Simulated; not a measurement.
The iodine ion I37+, 16 electrons, occupied as [He] 2s2 2p4 3s2 3p4 4f2 (not the ground configuration). Calculated with a radial shooting solver on a logarithmic mesh with Libxc functionals: Dirac Kohn-Sham, PBEsol, spin-unpolarised, spherical densities, finite nucleus; open shells fill j = l - 1/2 first; Fermi nuclear charge, rms radius 4.75 fm.

Radial electron density D(r) = 4 pi r^2 rho(r):

r (bohr),D(r) (e/bohr)
0.001198,2.711
0.001511,4.024
0.001905,5.921
0.002403,8.615
0.00303,12.36
0.003821,17.44
0.004819,24.06
0.006078,32.29
0.007665,41.86
0.009666,51.97
0.01219,61.15
0.01537,67.38
0.01939,68.78
0.02445,64.83
0.03083,57.67
0.03889,52.16
0.04904,53.08
0.06185,60.04
0.07799,64.94
0.09836,58.05
0.124,40.45
0.1564,26.88
0.1973,27.61
0.2488,32.43
0.3138,26.98
0.3957,14.94
0.499,6.305
0.6293,2.191
0.7936,0.4951
1.001,0.05256
1.262,0.001988

D(r) has 3 maxima, at r = 0.0183, 0.0780, 0.253 bohr, and minima at 0.0425, 0.172 bohr, inside which lie 2.21, 8.30 electrons.

Run time: the run behind this took 0.05 s on one thread (processor not recorded).
